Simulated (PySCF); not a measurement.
Delta-SCF ions had no search for a lower state. Excitations are Tamm–Dancoff values on a coarser integration grid. The basis has no diffuse functions, so Rydberg states are missing or too high.

**C$_{3}$H$_{7}$N, SMILES `NC1CC1` (charge 0, multiplicity 1)**

The numbers are results of M06-2X/def2-TZVP // B3LYP-D3(BJ)/def2-TZVP run with PySCF 2.14.0, not measurements.

```yaml
HOMO: -8.32 eV
dipole_moment: 1.28 D
HOMO–LUMO gap: 10.24 eV
LUMO: 1.92 eV
S1 excitation (TDA): 6.90 eV
S1 oscillator strength: 0.015
brightest of the four lowest singlets (TDA): 8.25 eV
T1 excitation (TDA): 6.64 eV
S1–T1 gap (TDA): 0.26 eV
vertical ionisation energy (Delta-SCF): 9.53 eV
total_energy: -173.2303 Ha
cost: very roughly 12 core-minutes
```

```xyz
11

N      1.3407    -0.2407     0.7177
C      0.3240    -0.2708    -0.3022
C     -0.5634     0.9342    -0.4141
C     -1.1015    -0.3504     0.1601
H      1.5949    -1.1772     1.0095
H      2.1800     0.2195     0.3852
H      0.5501    -0.7829    -1.2359
H     -0.8947     1.2391    -1.3975
H     -0.3685     1.7420     0.2776
H     -1.8017    -0.9264    -0.4295
H     -1.2600    -0.3863     1.2290
```
Charge 0, spin multiplicity 1.
